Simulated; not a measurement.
Geometry optimisation, RKS LDA/6-31G*.

Input:

```yaml
crystal:
  periodic: [false, false, false]
  atoms:
    - { symbol: O, position_ang: [-1.1828, -0.213, 1.2947] }
    - { symbol: Si, position_ang: [-0.0243, -0.6855, 0.1786] }
    - { symbol: F, position_ang: [1.3835, -0.9747, 0.9988] }
    - { symbol: Al, position_ang: [-0.6452, -2.6656, -0.8754] }
    - { symbol: S, position_ang: [0.2993, 0.8165, -1.34] }
    - { symbol: Si, position_ang: [0.9141, 2.3167, 0.1097] }
    - { symbol: H, position_ang: [-1.9793, 0.0706, 0.7174] }
    - { symbol: H, position_ang: [-0.8441, -2.7057, -2.4662] }
    - { symbol: H, position_ang: [-1.0259, -3.9572, 0.0473] }
    - { symbol: H, position_ang: [2.1063, 1.8284, 0.8576] }
    - { symbol: H, position_ang: [-0.1862, 2.5559, 1.0855] }
    - { symbol: H, position_ang: [1.2616, 3.5584, -0.574] }
basis:
  gaussian: { orbitals: "6-31G*" }
hamiltonian:
  xc: lda
relax:
  f_tol: 0.02
  max_steps: 50
```

Run as:

```bash
$ dft run input.yaml --threads 2 --pin off --max-ram 3072MiB --backend cpu --events-out ev --progress --plain --runs-dir out
```

Q: Where does it end, and by what steps?

A: The run ended unconverged. After 49 steps the energy has fallen by 0.429 eV; H9 moved furthest, 1.24 Å.

```tsv
step	energy less start (eV)	largest force component (eV/Å)	accepted
0	0.0000	1.301	yes
2	-0.2168	1.242	yes
4	-0.2743	1.376	no
6	-0.3155	0.108	yes
8	-0.3235	0.746	no
10	-0.3370	0.127	yes
12	-0.3404	0.045	yes
14	-0.3421	0.047	yes
16	-0.3435	0.091	yes
18	-0.3459	0.222	yes
20	-0.3499	0.102	yes
22	-0.3553	0.072	yes
24	-0.3574	0.107	yes
26	-0.3612	0.075	yes
28	-0.3638	0.198	yes
30	-0.3728	0.063	yes
32	-0.3789	0.172	yes
34	-0.3836	0.181	yes
36	-0.3861	0.062	yes
38	-0.3877	0.021	yes
40	-0.3904	0.098	yes
42	-0.3944	0.114	yes
44	-0.3998	0.165	yes
46	-0.4077	0.210	yes
48	-0.4216	0.106	yes
49	-0.4289	0.121	yes
```

```xyz
12
Properties=species:S:1:pos:R:3
O -2.060 -0.485 0.809
Si -0.530 -0.579 0.185
F 0.544 -0.360 1.389
Al -0.426 -2.745 -0.926
S -0.138 1.073 -1.133
Si 1.241 2.156 0.133
H -2.401 0.411 1.023
H -0.997 -2.816 -2.419
H 0.187 -4.050 -0.214
H 2.533 1.419 0.344
H 0.614 2.496 1.456
H 1.511 3.425 -0.615
```

The run took 82 s on 2 threads of AMD EPYC 7R13 Processor (Zen 3), on a shared host, peak memory 0.22 GiB.
